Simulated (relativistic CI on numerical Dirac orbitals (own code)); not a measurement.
What each ingredient does to the levels of Th²⁰⁺

Base calculation: Dirac-Coulomb-Breit CI, KLI orbitals optimised for each configuration, a model potential for QED, unscaled Slater integrals.

CI space (outside the closed core [Kr] 4d10 4f14): 5s²5p⁶5d², 5s²5p⁶5d5f, 5s²5p⁵5d³, 5s²5p⁶5d6s, 5s²5p⁶5d5g, 5s5p⁶5d³, 5s²5p⁵5d²5f, 5s²5p⁶5d6p, 5s²5p⁶5f6s, 5s²5p⁶6s6p, 5s²5p⁶5f², 5s²5p⁵5f³, 5s²5p⁶6s², 5s²5p⁵5f6s², 5s²5p⁶5f6p, 5s²5p⁵5f²6p. Double excitations out of closed p, d and f shells are left out; levels of such configurations are missing from the list, as are those of other unlisted configurations, and high levels can miss mixing partners.

Variants: (1) Breit term removed; (2) only the first configuration. Shifts of the energy above 5s²5p⁶5d² ³F2, in cm⁻¹, for the lowest level and the first level of each name with at least 55 % of one term (blank where a level changes its place among those of its configuration and J or its character, or is not in the variant):

| Level | Base | Δ(1) | Δ(2) |
| --- | --- | --- | --- |
| 5s²5p⁶5d² ³F2 | 0 | 0 | 0 |
| 5s²5p⁶5d² ³P0 | 36977 | -4 | +638 |
| 5s²5p⁶5d² ³F3 | 66429 | +1322 | -58 |
| 5s²5p⁶5d² ¹G4 | 88886 | +1454 | +1101 |
| 5s²5p⁶5d² ³P1 | 89535 | +1238 | +1295 |
| 5s²5p⁶5d² ³F4 | 148018 | +2611 | +862 |
| 5s²5p⁶5d² ¹S0 | 207240 | +2399 | -2265 |
| 5s²5p⁵5d³ ⁵D°0 | 760219 | +1723 |  |
| 5s²5p⁵5d³ ³P°1 | 900184 | +4125 |  |
| 5s²5p⁵5d³ ³I°7 | 907714 | +4556 |  |
| 5s²5p⁶5d6s ³D1 | 923186 | +277 |  |
| 5s²5p⁶5d6s ³D2 | 927047 | +305 |  |

At this charge energies of transitions that change n are usually good to better than 1 %, and those within a shell (Δn = 0) to a few per cent. Terms inside the open d or f shell come out 10 to 20 % too wide with unscaled integrals.

Ionisation energy from the two ground configurations alone: base 480.394 eV; Breit term removed 480.699 eV. The NIST ASD value (theoretical) is 480 eV.

LS names give the leading component of a level, which can be under half, so a name can repeat, a term be missing and a line seem to break the LS rules.

Time and hardware: 3 timed runs behind this took 0.09 to 1.6 s of wall time each, on one thread of Arm Neoverse V2. The hosts were shared with other jobs.
